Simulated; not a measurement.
## Nudged elastic band run: CH6AsO, charge +1

The input (input.yaml):

```yaml
crystal:
  periodic: [false, false, false]
  atoms:
    - { symbol: C, position_ang: [-0.440385, 0.892929, -0.783501] }
    - { symbol: O, position_ang: [0.543945, 0.021824, -0.113177] }
    - { symbol: As, position_ang: [0.012212, -0.922191, 1.591994] }
    - { symbol: H, position_ang: [0.014541, 1.207733, -1.740858] }
    - { symbol: H, position_ang: [-1.327735, 0.265181, -0.97892] }
    - { symbol: H, position_ang: [-0.691632, 1.761358, -0.144723] }
    - { symbol: H, position_ang: [1.407695, 0.484953, -0.020194] }
    - { symbol: H, position_ang: [-0.795555, -1.918144, 0.736756] }
    - { symbol: H, position_ang: [1.276904, -1.793633, 1.452613] }
total_charge: 1
basis:
  gaussian: { orbitals: def2-SVP }
hamiltonian:
  xc: pbe
  dispersion: d4
neb:
  order_check: false
  images: 7
  f_tol: 0.05
  max_iterations: 60
  initial_path: idpp
  optimiser: fire
  climbing: immediate
  final_atoms:
    - { symbol: C, position_ang: [-0.45835245, 0.8291523, -0.80184393] }
    - { symbol: O, position_ang: [0.51631591, -0.1441592, -0.27342691] }
    - { symbol: As, position_ang: [0.44012918, -0.65430874, 1.68092317] }
    - { symbol: H, position_ang: [-0.34856379, 1.8069036, -0.29429524] }
    - { symbol: H, position_ang: [-0.26731544, 0.91107039, -1.8878125] }
    - { symbol: H, position_ang: [-1.45700806, 0.39154007, -0.62745121] }
    - { symbol: H, position_ang: [1.4295129, 0.10856932, -0.54049424] }
    - { symbol: H, position_ang: [-0.95778088, -1.25026919, 1.42636878] }
    - { symbol: H, position_ang: [1.10305264, -1.99848854, 1.31802209] }
```

Command:

```bash
$ dft run input.yaml --threads 1 --pin off --max-ram 2048MiB --backend cpu --events-out ev --progress --plain --runs-dir out
```

Output, in part (warnings, iteration lines, the closing report on the highest movable image, with atoms numbered from 0; the dipole of an ion depends on the origin):

```
NEB end point (image 0): max|allowed force component| = 9.842e-3 eV/Å (the criterion of neb.relax_end_points is 1.000e-2)
NEB end point (image 8): max|allowed force component| = 1.522e-2 eV/Å (the criterion of neb.relax_end_points is 1.000e-2)
NEB iter   1: max|band force component| = 9.967e-1 eV/Å  barrier→ = 0.1117 eV  barrier← = 0.1125 eV  CI = image 4  Δτ_max = 0.0158 Å  (237 SCF iters)
NEB iter   2: max|band force component| = 3.282e-1 eV/Å  barrier→ = 0.0903 eV  barrier← = 0.0911 eV  CI = image 4  Δτ_max = 0.0193 Å  (194 SCF iters)
NEB iter   3: max|band force component| = 5.066e-1 eV/Å  barrier→ = 0.0773 eV  barrier← = 0.0781 eV  CI = image 4  Δτ_max = 0.0202 Å  (193 SCF iters)
NEB iter   4: max|band force component| = 3.429e-1 eV/Å  barrier→ = 0.0661 eV  barrier← = 0.0669 eV  CI = image 4  Δτ_max = 0.0197 Å  (192 SCF iters)
NEB iter   5: max|band force component| = 3.725e-1 eV/Å  barrier→ = 0.0644 eV  barrier← = 0.0652 eV  CI = image 4  Δτ_max = 0.0015 Å  (194 SCF iters)
NEB iter   6: max|band force component| = 2.866e-1 eV/Å  barrier→ = 0.0630 eV  barrier← = 0.0638 eV  CI = image 4  Δτ_max = 0.0026 Å  (146 SCF iters)
NEB iter   7: max|band force component| = 1.477e-1 eV/Å  barrier→ = 0.0612 eV  barrier← = 0.0620 eV  CI = image 4  Δτ_max = 0.0030 Å  (154 SCF iters)
NEB iter   8: max|band force component| = 2.089e-1 eV/Å  barrier→ = 0.0600 eV  barrier← = 0.0608 eV  CI = image 4  Δτ_max = 0.0028 Å  (151 SCF iters)
NEB iter   9: max|band force component| = 2.853e-1 eV/Å  barrier→ = 0.0593 eV  barrier← = 0.0601 eV  CI = image 4  Δτ_max = 0.0029 Å  (153 SCF iters)
NEB iter  10: max|band force component| = 2.574e-1 eV/Å  barrier→ = 0.0586 eV  barrier← = 0.0594 eV  CI = image 4  Δτ_max = 0.0034 Å  (151 SCF iters)
NEB iter  11: max|band force component| = 1.336e-1 eV/Å  barrier→ = 0.0578 eV  barrier← = 0.0586 eV  CI = image 4  Δτ_max = 0.0041 Å  (150 SCF iters)
NEB iter  12: max|band force component| = 9.313e-2 eV/Å  barrier→ = 0.0574 eV  barrier← = 0.0582 eV  CI = image 4  Δτ_max = 0.0001 Å  (165 SCF iters)
NEB iter  13: max|band force component| = 9.036e-2 eV/Å  barrier→ = 0.0574 eV  barrier← = 0.0582 eV  CI = image 4  Δτ_max = 0.0002 Å  (121 SCF iters)
NEB iter  14: max|band force component| = 8.492e-2 eV/Å  barrier→ = 0.0573 eV  barrier← = 0.0581 eV  CI = image 4  Δτ_max = 0.0003 Å  (125 SCF iters)
NEB iter  15: max|band force component| = 7.700e-2 eV/Å  barrier→ = 0.0572 eV  barrier← = 0.0580 eV  CI = image 4  Δτ_max = 0.0004 Å  (126 SCF iters)
NEB iter  16: max|band force component| = 6.792e-2 eV/Å  barrier→ = 0.0571 eV  barrier← = 0.0579 eV  CI = image 4  Δτ_max = 0.0005 Å  (127 SCF iters)
NEB iter  17: max|band force component| = 5.754e-2 eV/Å  barrier→ = 0.0570 eV  barrier← = 0.0578 eV  CI = image 4  Δτ_max = 0.0006 Å  (130 SCF iters)
NEB iter  18: max|band force component| = 4.977e-2 eV/Å  barrier→ = 0.0569 eV  barrier← = 0.0577 eV  CI = image 4  Δτ_max = 0.0211 Å  (129 SCF iters)
NEB iter  19: max|band force component| = 4.977e-2 eV/Å  barrier→ = 0.0563 eV  barrier← = 0.0571 eV  CI = image 4  Δτ_max = 0.0000 Å  (219 SCF iters)
Total energy: -63992.16532807 eV, -2351.6687003590 hartree
Atom 0 at    -0.496635     0.614573    -0.984294 Å, force    -0.005427     0.000075    -0.029053 eV/Å
Atom 1 at     0.514467    -0.121040    -0.193988 Å, force    -0.009495     0.020270     0.027414 eV/Å
Atom 2 at     0.343949    -0.266713     1.806130 Å, force     0.019857    -0.016023    -0.011610 eV/Å
Atom 3 at     0.014268     1.400527    -1.568913 Å, force    -0.008933     0.001433    -0.000199 eV/Å
Atom 4 at    -0.992528    -0.121996    -1.642313 Å, force    -0.004587     0.006513    -0.002479 eV/Å
Atom 5 at    -1.219922     1.072780    -0.285712 Å, force    -0.002885     0.004396     0.004228 eV/Å
Atom 6 at     1.426050     0.091380    -0.490934 Å, force     0.006222    -0.019870     0.002522 eV/Å
Atom 7 at    -0.878583    -1.184523     1.605229 Å, force     0.008859    -0.001863    -0.015219 eV/Å
Atom 8 at     1.288922    -1.484978     1.754787 Å, force    -0.003611     0.005069     0.024395 eV/Å
Dipole moment:     0.104046     0.126372    -0.564690 e Å
```

The run converged. The band force fell under the threshold earlier too, but the program's further tests of the path sent the band on. Another band between the same ends (7 images) ends at a top of the same energy, where a vibrational analysis finds 1 clearly imaginary mode.

Final band (atoms are numbered from 1 in the order of the input):

```
image  path coordinate (Å)  energy (eV)  dihedral H4–C1–O2–As3 (°)
    0                 0.00        0.000                       -174
    1                 0.42        0.006                        171
    2                 0.83        0.026                        155
    3                 1.25        0.048                        140
    4                 1.68        0.056                        124
    5                 2.10        0.049                        107
    6                 2.52        0.028                         91
    7                 2.93        0.008                         76
    8                 3.35       -0.001                         62
```

Time of the run: 4.8 min on 1 thread of Arm Neoverse V1 (shared host), peak memory 0.12 GiB.
